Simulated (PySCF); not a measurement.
C₇H₁₅S₂, doublet, at a GFN2-xTB geometry; SCAN/STO-3G in PySCF.

A correct input:

The PySCF input:
```python
from pyscf import gto, scf, dft

mol = gto.M(
    atom='''
C     2.122817   -0.796363   -1.334965
C     2.282525    0.128503   -0.184440
C     3.633565    0.433779    0.349739
S     0.941306    0.868249    0.541556
S    -0.470928   -0.673466    0.882349
C    -1.909498   -0.111653   -0.153858
C    -1.488142   -0.034887   -1.613102
C    -2.980851   -1.176447    0.049321
C    -2.379707    1.240387    0.361369
H     3.027570   -1.382771   -1.480087
H     1.284644   -1.474804   -1.170589
H     1.920355   -0.244280   -2.257773
H     4.287492    0.806355   -0.441729
H     3.576784    1.177677    1.140270
H     4.097690   -0.470615    0.754409
H    -1.141040   -1.004690   -1.963795
H    -0.689819    0.693402   -1.744432
H    -2.335117    0.270891   -2.225096
H    -2.623636   -2.148007   -0.285070
H    -3.871800   -0.916332   -0.519249
H    -3.247315   -1.253170    1.101002
H    -2.639657    1.174928    1.415693
H    -1.598903    1.989699    0.244522
H    -3.257529    1.565282   -0.194939
''',
    basis='sto-3g',
    charge=0,
    spin=1,
    verbose=4,
)

mf = dft.UKS(mol)
mf.xc = 'scan'
mf.kernel()
```

It converges to -1059.98772 Eh.

Edit:
```diff
 mf.xc = 'scan'
+mf.disp = 'd3-bj'
 mf.kernel()
```

Problem. What does the program do after this edit?

Solution. The dispersion key is misspelt. The program stops before any SCF cycle: `ValueError: Unknown dispersion version d3-bj.`.

Edit:
```diff
-mf = dft.UKS(mol)
+mf = dft.RKS(mol)
 mf.xc = 'scan'
```

Problem. What does the program do after this edit?

Solution. A restricted method was typed for an open shell. The run ends without an error, but with the result of another method (restricted open-shell): -1059.98578 Eh against -1059.98772 Eh for the correct input (1.22 kcal/mol). Signs: <S^2> 0.75 in place of 0.76.

Edit:
```diff
     atom='''
-C     2.122817   -0.796363   -1.334965
-C     2.282525    0.128503   -0.184440
-C     3.633565    0.433779    0.349739
-S     0.941306    0.868249    0.541556
-S    -0.470928   -0.673466    0.882349
-C    -1.909498   -0.111653   -0.153858
-C    -1.488142   -0.034887   -1.613102
-C    -2.980851   -1.176447    0.049321
-C    -2.379707    1.240387    0.361369
-H     3.027570   -1.382771   -1.480087
-H     1.284644   -1.474804   -1.170589
-H     1.920355   -0.244280   -2.257773
-H     4.287492    0.806355   -0.441729
-H     3.576784    1.177677    1.140270
-H     4.097690   -0.470615    0.754409
-H    -1.141040   -1.004690   -1.963795
-H    -0.689819    0.693402   -1.744432
-H    -2.335117    0.270891   -2.225096
-H    -2.623636   -2.148007   -0.285070
-H    -3.871800   -0.916332   -0.519249
-H    -3.247315   -1.253170    1.101002
-H    -2.639657    1.174928    1.415693
-H    -1.598903    1.989699    0.244522
-H    -3.257529    1.565282   -0.194939
+C     2.12281660   -0.79636347   -1.33496494
+C     2.28252546    0.12850342   -0.18443988
+C     3.63356453    0.43377878    0.34973950
+S     0.94130553    0.86824903    0.54155551
+S    -0.47092845   -0.67346650    0.88234868
+C    -1.90949801   -0.11165261   -0.15385778
+C    -1.48814229   -0.03488711   -1.61310156
+C    -2.98085107   -1.17644720    0.04932149
+C    -2.37970674    1.24038748    0.36136934
+H     3.02756994   -1.38277130   -1.48008735
+H     1.28464352   -1.47480393   -1.17058892
+H     1.92035471   -0.24427987   -2.25777263
+H     4.28749165    0.80635535   -0.44172913
+H     3.57678367    1.17767658    1.14026987
+H    -1.14104011   -1.00469031   -1.96379476
+H    -0.68981878    0.69340184   -1.74443230
+H    -2.33511710    0.27089123   -2.22509596
+H    -2.62363618   -2.14800711   -0.28507015
+H    -3.87180050   -0.91633246   -0.51924920
+H    -3.24731495   -1.25316997    1.10100213
+H    -2.63965720    1.17492766    1.41569273
+H    -1.59890319    1.98969937    0.24452208
+H    -3.25752937    1.56528152   -0.19493927
 ''',
```

Problem. What happens when this is run?

Solution. The line of atom 15 (H) was lost. The program stops before any SCF cycle: `RuntimeError: Electron number 88 and spin 1 are not consistent`.
